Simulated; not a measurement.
Born–Oppenheimer molecular dynamics of C$_{3}$H$_{11}$FSi (16 atoms, charge 0, multiplicity 1). It starts at the highest image of a converged band. Of that band: Neighbouring images differ by up to 2.7 eV, so the band resolves the path poorly. A vibrational analysis at the climbing image gives one clearly imaginary mode, 1220i cm⁻¹: a first-order saddle point.

Level of theory: RKS BHLYP/6-31G*.

```yaml
ensemble: NVE (velocity Verlet)
time_step: 0.5 fs
steps_asked: 200
starting_velocities_drawn_for: 300 K
seed: 3739
```

First frame:

```xyz
16
Properties=species:S:1:pos:R:3
Si 0.606 0.154 -0.185
F 1.638 -1.250 0.774
C 0.316 -1.111 -1.533
C -0.660 1.519 -0.552
H 1.861 0.924 -0.141
H 0.688 -0.859 1.352
C -0.404 -0.203 1.706
H 1.216 -1.679 -1.743
H -0.037 -0.638 -2.446
H -0.448 -1.822 -1.219
H -0.655 2.320 0.184
H -0.393 1.964 -1.512
H -1.680 1.149 -0.640
H -1.384 -0.399 1.287
H -0.307 -0.872 2.568
H -0.355 0.804 2.101
```

(1) How far do the bonds stretch over the last three quarters of this one trajectory? (Pairs bonded in most of those frames.)

## Answers

(1) 
```tsv
bond	mean (Å)	spread (Å)	shortest	longest
Si1–F2	1.649	0.097	1.50	1.79
Si1–C3	1.876	0.044	1.79	1.93
Si1–C4	1.900	0.072	1.78	1.99
Si1–H5	1.478	0.004	1.47	1.48
C3–H8	1.088	0.014	1.07	1.11
C3–H9	1.094	0.035	1.04	1.15
C3–H10	1.091	0.016	1.06	1.12
C4–H11	1.087	0.016	1.06	1.11
C4–H12	1.093	0.027	1.05	1.13
C4–H13	1.091	0.027	1.05	1.13
H6–C7	1.091	0.049	1.01	1.16
C7–H14	1.090	0.029	1.03	1.14
C7–H15	1.089	0.016	1.05	1.13
C7–H16	1.089	0.042	1.03	1.16
```

Mean temperature of the second half: 1803 K. The conserved energy stayed within 0.36 meV per atom of its start (net change 0.23 meV per atom), so the integration is sound. The kinetic energy rose, since the run started high on the potential surface and went downhill. It ends in pieces (C2H7FSi + CH4), so much of that is their flight and rotation, not heat. A run of 0.1 ps of so small a system gives no equilibrium averages. The orbitals stay closed-shell, which can raise the energy where a bond breaks towards radicals; this wasn't checked here.

Time of the run: 7.9 min on 2 threads of Intel(R) Xeon(R) Platinum 8488C (Sapphire Rapids) (shared host), peak memory 0.25 GiB.
